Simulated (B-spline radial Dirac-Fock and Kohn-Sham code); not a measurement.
# What relativity does to the binding energies of Fr²⁹⁺

System: francium as Fr²⁹⁺, configuration [Kr] 4d10 4f12.

Both columns are ΔSCF binding energies of the configuration average from a B-spline atomic structure program: non-relativistic Hartree-Fock with a point nucleus, and Dirac-Fock with a finite nucleus and the Coulomb interaction alone, averaged over the two j levels with weights 2j+1.

| shell | Hartree-Fock (eV) | Dirac-Fock (eV) | shift (eV) | shift (%) |
| --- | --- | --- | --- | --- |
| 1s | 90838.6 | 102638.7 | +11800.19 | +12.99 |
| 2s | 16382.2 | 19615.2 | +3232.97 | +19.73 |
| 2p | 15822.4 | 16937.7 | +1115.33 | +7.05 |
| 3s | 4707.2 | 5543.1 | +835.89 | +17.76 |
| 3p | 4438.1 | 4765.9 | +327.71 | +7.38 |
| 3d | 3942.4 | 3930.2 | -12.13 | -0.31 |
| 4s | 1749.8 | 1987.8 | +238.07 | +13.61 |
| 4p | 1626.5 | 1721.8 | +95.32 | +5.86 |
| 4d | 1399.6 | 1403.2 | +3.56 | +0.25 |
| 4f | 1093.8 | 1077.3 | -16.47 | -1.51 |

Relativity binds 1s, 2s, 2p, 3s, 3p, 4s, 4p, 4d more strongly, among those listed most of all 2s in relative terms, and 3d, 4f more weakly, because the contracted s and p shells screen the nucleus better.

Values without a named source are computed, but for edge energies of neutral atoms, which are taken from tables.
